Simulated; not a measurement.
Valence configurations of neutral nobelium (all share [Rn]). Calculated with a radial shooting solver on a logarithmic mesh with Libxc functionals: scalar-relativistic Kohn-Sham, PBE, spin-polarised, spherical densities, point nucleus; open shells are filled with parallel spins first (spin-orbit coupling, left out, can overturn this in heavy ions). Energies are relative to 5f14 7s2; eigenvalues in eV for spin up.

valence,E (eV),moment (Bohr magnetons),e(5f),e(6d),e(7p),e(7s)
5f14 7s2,0.000,0,-5.779,-,-,-4.128
5f14 7s1.5 7p0.5,1.596,1,-6.822,-,-1.422,-4.994
5f14 6d0.5 7s1.5,1.812,1,-5.993,-0.636,-,-4.558
5f14 7s1 7p1,3.098,2,-7.711,-,-1.873,-5.701
5f13.5 6d0.5 7s2,3.263,1,-8.688,-0.991,-,-4.823
5f14 7s0.5 7p1.5,5.029,2,-8.638,-,-2.250,-6.146
5f14 6d2,7.348,2,-6.245,-1.073,-,-
5f13 6d1 7s2,7.396,2,-11.314,-1.603,-,-5.287
5f13 7s2 7p1,8.119,2,-13.970,-,-2.123,-6.627
5f12 6d2 7s2,18.082,4,-16.381,-2.733,-,-5.960

NIST lists [Rn] 5f14 7s2 as the ground configuration; this level of theory agrees among the configurations tried. The energies are those of spherical high-spin densities, not of single terms.

Cost: 10 timed runs behind this needed 0.54 to 0.58 s of wall time each (median 0.56 s), on one thread (processor not recorded).
